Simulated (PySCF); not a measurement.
Compound: C4H4FN3.
Cartesian coordinates in Å at the GFN2-xTB level; atoms count from 1:
```xyz
12
C4H4FN3 angstrom
C     -2.0311   -0.1687   -0.2358
C     -0.9644    0.5911   -0.0571
N      0.3403    0.1100    0.0438
C      0.8446   -1.1652   -0.0109
N      2.1306   -1.1581    0.1296
N      2.5388    0.1172    0.2837
C      1.4797    0.8503    0.2314
F      1.4153    2.1609    0.3368
H     -3.0062    0.2760   -0.3035
H     -1.9752   -1.2396   -0.3194
H     -1.0217    1.6679    0.0268
H      0.2506   -2.0424   -0.1515
```

Computed, not measured: TDDFT B3LYP/def2-SVPD, vertical, gas phase, core orbitals frozen in the response in PySCF 2.14.0, density-fitted response routines.

Frontier orbitals with the atoms that hold most of them (Löwdin shares over 4%, at most four atoms; ? is withheld):

| orbital | ε (eV) | atoms |
| --- | --- | --- |
| HOMO-3 | -9.47 | N6 44%, N5 33%, C4 6%, C7 5% |
| HOMO-2 | -7.81 | C1 26%, C2 19%, N6 17%, N3 15% |
| HOMO-1 | -7.72 | ? |
| HOMO | -7.50 | N5 44%, N6 36%, C4 8%, C7 7% |
| LUMO | ? | ? |
| LUMO+1 | 0.10 | C2 21%, C7 18%, C1 18%, H11 10% |
| LUMO+2 | 0.48 | H10 21%, H12 17%, C1 16%, C7 10% |

**Question.** Which atoms hold the LUMO, and with what shares?

**Answer.** C1 (bonded to C and 2 H) 24%; C2 (bonded to C, N and H) 22%; C4 (bonded to 2 N and H) 10%; N5 (bonded to C and N) 10%. By element: carbon 56% or more, nitrogen 10% or more.

**Question.** Which atoms hold the HOMO-1, and with what shares?

**Answer.** N5 (bonded to C and N) 23%; C4 (bonded to 2 N and H) 18%; C7 (bonded to F and 2 N) 18%; N6 (bonded to C and N) 11%. By element: carbon 36% or more, nitrogen 34% or more.

**Question.** What is the LUMO energy, and the HOMO–LUMO gap?

**Answer.** ε(LUMO) = -1.64 eV; the gap is 5.86 eV (0.2154 hartree).

**Question.** How does S1 compare with the orbital gap of 5.86 eV?

**Answer.** S1 is at 4.82 eV (f = 0.0003), 1.04 eV below the gap, made of HOMO→LUMO (98%). 

**Question.** One configuration dominates each of S1, S2 and S6. Which, and how do the shares of the two leading atoms of either orbital change from the occupied to the empty one?

**Answer.** 
- S1 (4.82 eV, f 0.0003), HOMO→LUMO (98%): N5 44% → 10%, N6 36% → at most 10%, C1 at most 5% → 24%, C2 at most 5% → 22%
- S2 (5.44 eV, f 0.020), HOMO-1→LUMO (71%): N5 23% → 10%, C4 18% → 10%, C1 at most 11% → 24%, C2 at most 11% → 22%
- S6 (6.84 eV, f 0.0094), HOMO→LUMO+1 (93%): N5 44% → at most 11%, N6 36% → at most 11%, C2 at most 5% → 21%, C7 7% → 18%

Löwdin shares depend on the basis, the more so with diffuse functions.

One conformer stands for the species.

The TDDFT B3LYP/def2-SVPD run behind this (12 atoms in its input) took 82 s of wall time on one thread (processor not recorded).
